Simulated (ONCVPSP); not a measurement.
# Logarithmic derivatives: Pa, ONCV

protactinium (Pa), optimised norm-conserving Vanderbilt (ONCV), made with ONCVPSP 4.0.1 (PBE, scalar-relativistic). Core [Xe] 4f14 5d10, reference 5f2 6s2 6p6 6d1.5 7s1.5. Waves: 6s+7s: rc 2.75 bohr, ncon 4, nbas 7, qcut 5.3 1/bohr, 2 projectors; 6p: rc 2.95 bohr, ncon 4, nbas 8, qcut 3.6 1/bohr, 1 projector; 6d: rc 2.95 bohr, ncon 3, nbas 6, qcut 3.3 1/bohr, 2 projectors, debl 1.8 Ha; 5f: rc 1.85 bohr, ncon 5, nbas 10, qcut 10.6 1/bohr, 2 projectors, debl 4 Ha. Local part: polynomial inside 1.80 bohr (lpopt 5, dvloc0 0 Ha). Core correction: Teter function, fcfact 4.25, rcfact 1.3.

The phase is arctan(r·R′/R) of the radial function R(r), unwrapped; energies in Ha, scanned from -3 to 5 Ha. A pole is an energy at which the radial function vanishes at the test radius. The pseudo phase is shifted by a multiple of π to meet the all-electron one at the reference energy, and phase errors are pseudo minus all-electron; the curves can meet again beyond the range given. Levels narrower than the energy grid can be missing from the lists of poles.

**Question.** For each channel, where are the poles, and over which energies does the pseudopotential scatter like the atom?

**Answer.**

| channel | radius (bohr) | reference energy (Ha) | poles, all-electron | poles, pseudo | unbroken range about the reference energy with phases within 0.05 rad | phase error 1 Ha above the reference energy (rad) |
| --- | --- | --- | --- | --- | --- | --- |
| s | 2.79 | -0.15 | -1.59, 1.88 | -1.59, 1.47, 2.01 | below 1.5 | -0.004 |
| p | 2.99 | -0.81 | -0.66, 2.28 | -0.67, 0.86, 3.14 | below -0.2 | -0.465 |
| d | 2.99 | -0.08 | 0.50, 3.63 | 0.50, 3.50 | below 4.1 | -0.001 |
| f | 1.88 | -0.07 | 0.58 | 0.58 | the whole range | +0.000 |

Note: no bound ghost flagged; GHOST(+) flagged for s at 43.2 eV.

Phases in the p channel:

```csv
E (Ha),all-electron,pseudo
-2.98,1.396,1.395
-2.76,1.385,1.385
-2.54,1.373,1.373
-2.32,1.358,1.358
-2.10,1.339,1.338
-1.88,1.313,1.312
-1.66,1.274,1.273
-1.44,1.209,1.206
-1.22,1.055,1.049
-1.00,0.204,0.185
-0.78,-1.399,-1.399
-0.56,-1.656,-1.662
-0.34,-1.778,-1.796
-0.12,-1.894,-1.950
0.10,-2.068,-2.295
0.32,-2.437,-3.525
0.54,-3.291,-4.383
0.76,-4.040,-4.639
0.98,-4.341,-4.802
1.20,-4.480,-5.026
1.42,-4.561,-5.789
1.64,-4.614,-7.203
1.86,-4.654,-7.546
2.08,-4.686,-7.667
2.30,-4.715,-7.732
2.52,-4.741,-7.775
2.74,-4.769,-7.807
2.96,-4.799,-7.834
3.18,-4.837,-7.859
3.40,-4.889,-7.882
3.62,-4.972,-7.907
3.84,-5.142,-7.935
4.06,-5.649,-7.970
4.28,-6.875,-8.021
4.50,-7.412,-8.106
4.72,-7.586,-8.297
4.94,-7.669,-8.986
```

The ONCVPSP run behind this took 6.2 s of wall time on one thread (processor not recorded).
